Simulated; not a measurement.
Ta V, 69 electrons, occupied as [Kr] 4d10 4f14 5s1.75 5p6 5d1.25 (fractional occupations, a model configuration).

Calculated with a radial shooting solver on a logarithmic mesh with Libxc functionals: scalar-relativistic Kohn-Sham, exchange-only B88, spin-unpolarised, spherical densities, point nucleus.

Energy parts (Ry):
total: -31196.0111
kinetic: 34290.9425
electron-nucleus: -76846.0008
Hartree: 11980.8979
exchange: -621.8506

Orbitals (lengths in bohr, moments of r in powers of bohr; r(max) is where P^2 peaks; r(90%) holds 90 % of the orbital's charge):
orbital  occ.  eigenvalue (Ry)  r(90%)   r(max)   <1/r>
1s          2        -4955.416  0.0339  0.01167   85.47
2s          2        -853.9725   0.122  0.06684   19.97
2p          6        -748.7202   0.115  0.05476   18.15
3s          2        -197.9943   0.300   0.1886   7.390
3p          6        -166.6968   0.306   0.1865   6.836
3d         10        -130.1942   0.288   0.1519   6.464
4s          2        -42.81426   0.659   0.4288   3.135
4p          6        -32.55005   0.709   0.4495   2.851
4d         10        -19.41783   0.785   0.4614   2.532
4f         14         -4.89626    1.06   0.4410   2.010
5s       1.75         -8.40912    1.56   0.9852   1.224
5p          6         -5.88287    1.83    1.115   1.038
5d       1.25         -2.97855    2.60    1.456  0.7353
6s          0         -2.66449    3.59    2.347  0.5070
6p          0         -2.06293    4.25    2.787  0.4280

The highest occupied level is 5d at -40.525 eV. Summed over all electrons, <r^2> = 30.63 bohr^2, which gives a Langevin (diamagnetic) susceptibility term of -24.3 x 10^-6 cm^3/mol.

Run on one thread of a shared host, so times are rough (Intel(R) Xeon(R) Platinum 8375C CPU @ 2.90GHz): 0.16 s of CPU time, 0.16 s wall, 14 iterations on 2516 mesh points.
